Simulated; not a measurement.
Values are calculated unless marked as measured or tabulated.
Species: Ac III. Configuration: [Rn] 6d(up 0.5, down 0.5) 7s(up 0, down 0) (fractional occupations, a model configuration).

Code: a radial shooting solver on a logarithmic mesh with Libxc functionals. Model: scalar-relativistic Kohn-Sham, BLYP, spin-polarised, spherical densities, point nucleus.

Energy parts (hartree):
| part | energy |
|---|---|
| total | -25704.4457 |
| kinetic | 29869.4194 |
| electron-nucleus | -64722.6069 |
| Hartree | 9594.4013 |
| exchange-correlation | -445.6596 |

Orbitals (lengths in bohr, moments of r in powers of bohr; <r^-3> diverges for s and p1/2; r(90%) holds 90 % of the orbital's charge):
| orbital | occ. | eigenvalue (hartree) | <r^-3> | r(90%) | <1/r> | <r> |
|---|---|---|---|---|---|---|
| 1s | 2 | -3937.560 | - | 0.0264 | 116.0 | 0.01431 |
| 2s | 2 | -727.2755 | - | 0.0938 | 27.31 | 0.06016 |
| 2p | 6 | -610.5012 | 41350 | 0.0909 | 23.16 | 0.05562 |
| 3s | 2 | -181.6933 | - | 0.228 | 10.09 | 0.1552 |
| 3p | 6 | -149.0096 | 9900 | 0.238 | 8.909 | 0.1588 |
| 3d | 10 | -119.2812 | 1131 | 0.223 | 8.297 | 0.1442 |
| 4s | 2 | -45.47914 | - | 0.483 | 4.386 | 0.3376 |
| 4p | 6 | -34.79516 | 2553 | 0.524 | 3.884 | 0.3625 |
| 4d | 10 | -23.57711 | 263.8 | 0.559 | 3.506 | 0.3774 |
| 4f | 14 | -11.50713 | 57.68 | 0.590 | 3.154 | 0.3788 |
| 5s | 2 | -10.11352 | - | 1.01 | 1.945 | 0.7137 |
| 5p | 6 | -6.88955 | 572.6 | 1.15 | 1.680 | 0.8046 |
| 5d | 10 | -3.39785 | 46.59 | 1.40 | 1.372 | 0.9607 |
| 6s | 2 | -1.94502 | - | 2.27 | 0.8211 | 1.595 |
| 6p | 6 | -1.18631 | 90.44 | 2.82 | 0.6571 | 1.957 |
| 6d | 1 | -0.48866 | 4.034 | 4.44 | 0.4226 | 2.984 |
| 7s | 0 | -0.51531 | - | 5.31 | 0.3358 | 3.754 |

The highest occupied level is 6d at -13.297 eV. The configuration is held as typed, so some empty levels lie below it. The density falls to 0.001 e/bohr^3 at r = 4.19 bohr. Summed over all electrons, <r^2> = 63.27 bohr^2, which gives a Langevin (diamagnetic) susceptibility term of -50.1 x 10^-6 cm^3/mol.

Time and hardware: the calculation behind this took 0.42 s of wall time on one thread (processor not recorded).
